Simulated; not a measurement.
# Abstraction of Cl: InHCl2 + GeH(CH3)Cl → InHCl + GeH(CH3)Cl2

Species: InHCl2 `[Cl][InH][Cl]`, singlet; GeH(CH3)Cl, doublet; InHCl `[Cl][InH]`, doublet; GeH(CH3)Cl2, singlet. A radical takes Cl: the energy is the difference in strength between the In–Cl bond broken and the Ge–Cl bond made.

Shapes, held fixed at every level: PBE0-D4/def2-TZVP. Programs: an electronic-structure code. The zero-point and thermal change to 298 K, harmonic and unscaled (PBE0-D4/def2-TZVP), is -0.2 kJ/mol.

```csv
level,kind,ΔH(298 K) (kJ/mol),less CCSD(T)/def2-TZVPP
HF/def2-SVP,Hartree–Fock,-26.7,+7.5
SPW92/def2-TZVPP,LDA,-37.5,-3.3
r2SCAN-D4/def2-TZVPP,meta-GGA,-33.3,+0.9
BHLYP-D4/def2-TZVPP,global hybrid,-34.2,0.0
PBE0-D4/def2-TZVPP,global hybrid,-33.7,+0.5
wB97X-V/def2-TZVPP,range-separated hybrid,-29.3,+4.9
CCSD(T)/def2-TZVPP,coupled cluster or CI,-34.2,0.0
```

The highest level, CCSD(T)/def2-TZVPP, gives ΔH(298 K) = -34.2 kJ/mol; the levels span -37.5 to -26.7. The column of differences is taken from that level and isn't an error. No measured value is set beside it here. Open shells run unrestricted. For atoms past krypton def2 sets carry core potentials with scalar relativity. Relativity is left out for Ge. Outer-core shells of Ge, In are correlated, in sets that cover them unevenly.

Time and hardware: 32 timed runs behind this (inputs of 3 to 8 atoms) needed 0.65 s to 2.4 min of wall time each (median 2.9 s), on 2 to 4 threads of AMD EPYC 9R45 (where recorded). Some hosts were shared with other jobs. The program was a development build.
